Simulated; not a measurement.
Task: Predict a relaxed structure of Ti(fmdH)3 (C3H9N6Ti), charge 0, doublet, at r2SCAN-D4/def2-SVP.

Result: 
```xyz
19

Ti   -0.095   -0.011   -0.207
N     0.544   -1.022    1.554
C     0.966    0.111    2.094
N     0.785    1.175    1.327
H     0.678   -1.869    2.095
H     1.429    0.164    3.101
H     1.072    2.070    1.704
N    -1.376   -1.494   -0.903
C    -2.348   -1.054   -0.103
N    -2.147    0.136    0.426
H    -1.492   -2.424   -1.291
H    -3.236   -1.675    0.137
H    -2.799    0.408    1.156
N     1.726   -0.183   -1.344
C     1.405    0.946   -1.943
N     0.148    1.352   -1.759
H     2.714   -0.415   -1.345
H     2.138    1.549   -2.519
H    -0.111    2.237   -2.182
```
Point group C2 (tolerance 0.1 Å). The metal has 6 neighbours: N 2.13 Å, N 2.13 Å, N 2.08 Å, N 2.15 Å, N 2.15 Å, N 2.08 Å. This is one stationary point.

The relaxation made no stability test and no search for a lower SCF solution. No other spin state of charge 0 was run.

The r2SCAN-D4/def2-SVP relaxation behind this (19 atoms in its input) took 81 s of wall time on 4 threads of Arm Neoverse V2. The command was `dft run in.yaml --threads 4 --pin off --events-out ev --progress --plain --max-ram 6963MiB`. The host was shared, so the time is rough. The program was a development build.
